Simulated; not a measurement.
Reactions of `[OH][Cd][O][SiH3]`.

Gas-phase electronic energies from the program, PBE0-D4/def2-TZVP geometries. CCSD(T)/CBS adds triple-zeta CCSD(T) − MP2 to the extrapolated MP2 energy (def2 sets, frozen cores). This one scheme is used for every species. Functionals use def2-TZVPP. B3LYP here is the variant with VWN-RPA as its local correlation; programs differ in this. Elements past krypton have def2 core potentials. For Br, Cd, Ga, In, Te outer-core shells are correlated without core-valence functions, which leaves a few kJ/mol of doubt a bond. Scalar relativity is left out up to krypton. One conformer a species, not always the lowest.

| reaction | B3LYP-D4 (kcal/mol) | CCSD/CBS(def2) (kcal/mol) | MP2/CBS(def2) (kcal/mol) | PBE-D4 (kcal/mol) |
| --- | --- | --- | --- | --- |
| `[OH][Cd][O][SiH3]` + `C=[CH][GaH2]` → `[SiH3]/C=[CH]\[GaH2]` + `[OH][Cd][OH]` | 26.6 | 27.2 | 26.1 | 21.1 |
| `[OH][Cd][O][SiH3]` + HBr → `[OH][Cd][Br]` + silanol | -27.6 | -29.4 | -28.8 | -27.1 |
| `[OH][Cd][O][SiH3]` + NH₃ → `[NH2][Cd][OH]` + silanol | 8.6 | 9.0 | 7.6 | 6.9 |
| `[OH][Cd][O][SiH3]` + HCl → `[OH][Cd][Cl]` + silanol | -22.0 | -23.3 | -22.6 | -21.7 |
| `[OH][Cd][O][SiH3]` + H–F → `[F][Cd][O][SiH3]` + H₂O | -7.1 | -6.9 | -4.7 | -6.4 |
| `[OH][Cd][O][SiH3]` → `[OH][Cd][OH]` + `[SiH2]` | 80.7 | 81.3 | 86.7 | 78.6 |
| `[OH][Cd][O][SiH3]` + `OC[TeH]` → `OC([SiH3])[TeH]` + `[OH][Cd][OH]` | 28.2 | 28.6 | 27.2 | 24.0 |
| `[OH][Cd][O][SiH3]` + `[OH][Ga]([F])[F]` → `[F][Ga]([F])[O][SiH3]` + `[OH][Cd][OH]` | 2.4 | 2.3 | 2.4 | 2.6 |
| `[OH][Cd][O][SiH3]` + `[Br][InH2]` → `[OH][Cd][Br]` + `[SiH3][O][InH2]` | -6.9 | -8.5 | -8.1 | -6.2 |
| `[OH][Cd][O][SiH3]` + H–F → `[OH][Cd][F]` + silanol | -2.8 | -1.6 | 0.5 | -3.2 |

Task: Give the CCSD(T)/CBS values in the same order. (Estimate.)

Result: Computed: 25.9, -28.4, 8.6, -22.5, -6.2, 81.7, 27.4, 2.4, -8.3, -0.9 kcal/mol.

Largest T1 diagnostic: 0.017, for `[OH][Cd][F]`.

Wall times of runs on species here (2 to 11 atoms): PBE-D4/def2-TZVPP single point (22 runs), 0.2 to 2.8 s each; B3LYP-D4/def2-TZVPP single point (22 runs), 0.25 to 4.8 s each; PBE0-D4/def2-TZVP relaxation (22 runs), 0.65 to 83 s each; PBE0-D4/def2-TZVP vibrational analysis (21 runs), 0.8 s to 2.1 min each. They ran on 2 to 4 threads of various AMD EPYC, Arm Neoverse and Intel Xeon processors (where recorded). Some hosts were shared, and the program was a development build.
